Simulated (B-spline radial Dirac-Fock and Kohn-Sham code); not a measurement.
Model: Dirac-Fock orbitals of the configuration average with a finite nucleus. Program: a B-spline atomic structure program.

**Question.** This computed X-ray form factor belongs to an atom or ion in its tabulated ground configuration. Which?

```
sin θ/λ (Å⁻¹)      f₀
         0.25  33.111
          0.6  23.003
          1.1  14.688
          1.6   9.557
            2   7.084
          2.5   5.581
          3.5   4.115
            4   3.476
            5   2.421
```

**Answer.** In¹²⁺, with 37 electrons in [Kr] 4d1. f₀ tends to the number of electrons as s goes to zero, which the first rows give only roughly, and the rate of fall reflects the nuclear charge, 49.

**Question.** This computed X-ray form factor belongs to an atom or ion in its tabulated ground configuration. Which?

| sin θ/λ (Å⁻¹) | f₀ |
| --- | --- |
| 0.05 | 11.999 |
| 0.25 | 11.973 |
| 0.4 | 11.931 |
| 0.7 | 11.790 |
| 1 | 11.580 |
| 1.2 | 11.406 |
| 1.4 | 11.208 |
| 2 | 10.501 |
| 4 | 7.850 |

**Answer.** Cf⁸⁶⁺, with 12 electrons in [Ne] 3s2. f₀ tends to the number of electrons as s goes to zero, which the first rows give only roughly, and the rate of fall reflects the nuclear charge, 98.
